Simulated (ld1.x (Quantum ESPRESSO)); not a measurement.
# Scattering properties, TM potential for Cm (Z = 96)

```json
{
 "Element": "curium (Cm)",
 "Generator": "ld1.x (Quantum ESPRESSO) 7.5",
 "Type": "norm-conserving Troullier–Martins (Kleinman–Bylander form)",
 "Functional": "LDA (PZ)",
 "Relativity": "scalar-relativistic",
 "Frozen core": "[Xe] 4f14 5d10 6s2",
 "Valence charge": "16",
 "Reference configuration": "5f7 6p6 6d1 7s1 7p0 (charge +1)",
 "Partial waves": "6p (bound): rc 1.65 bohr; 6d (bound): rc 2.85 bohr; 5f (bound): rc 1.00 bohr; 7s (bound): rc 3.35 bohr",
 "Local potential": "the s channel",
 "Core correction": "Bessel-smoothed model core, default radius (core density twice the valence density)"
}
```

The phase is arctan(r·u′/u) with u = r·R(r), unwrapped; energies in Ry, scanned from -4 to 5 Ry. A pole is an energy at which the radial function vanishes at the test radius. The pseudo phase is shifted by a multiple of π to meet the all-electron one at the reference energy, and phase errors are pseudo minus all-electron; the curves can meet again beyond the range given. Levels narrower than the energy grid can be missing from the lists of poles.

```csv
channel,radius (bohr),reference energy (Ry),"poles, all-electron","poles, pseudo",unbroken range about the reference energy with phases within 0.05 rad,phase error 1 Ry above the reference energy (rad)
s,3.64,-0.75,0.24,"0.19, 3.27",below 1.0,-0.011
p,3.64,-2.40,"-2.36, 1.46","-2.36, 2.23",below -0.9,+0.013
d,3.64,-0.60,"-0.22, 3.40","-0.21, 4.11",below 0.7,+0.021
f,3.64,-0.99,"-0.97, 1.96","-0.97, 3.00",-1.0 to -0.1,+0.075
```

Phases in the s channel:

```tsv
E (Ry)	all-electron	pseudo
-4.00	1.411	1.409
-3.76	1.403	1.402
-3.52	1.395	1.393
-3.28	1.385	1.383
-3.04	1.373	1.372
-2.80	1.359	1.358
-2.56	1.342	1.340
-2.32	1.320	1.318
-2.08	1.290	1.287
-1.84	1.246	1.244
-1.60	1.178	1.175
-1.36	1.053	1.049
-1.12	0.761	0.757
-0.88	-0.086	-0.088
-0.64	-0.997	-0.998
-0.40	-1.319	-1.322
-0.16	-1.456	-1.462
0.08	-1.534	-1.542
0.32	-1.587	-1.600
0.56	-1.630	-1.649
0.80	-1.669	-1.700
1.04	-1.709	-1.762
1.28	-1.755	-1.856
1.52	-1.816	-2.051
1.76	-1.907	-2.703
2.00	-2.074	-3.978
2.24	-2.461	-4.393
2.48	-3.353	-4.538
2.72	-4.057	-4.614
2.96	-4.331	-4.664
3.20	-4.459	-4.702
3.44	-4.532	-4.736
3.68	-4.580	-4.770
3.92	-4.614	-4.810
4.16	-4.640	-4.864
4.40	-4.661	-4.956
4.64	-4.679	-5.180
4.88	-4.695	-6.165
```

The run behind this took 3.4 s (wall time) on one thread (processor not recorded).
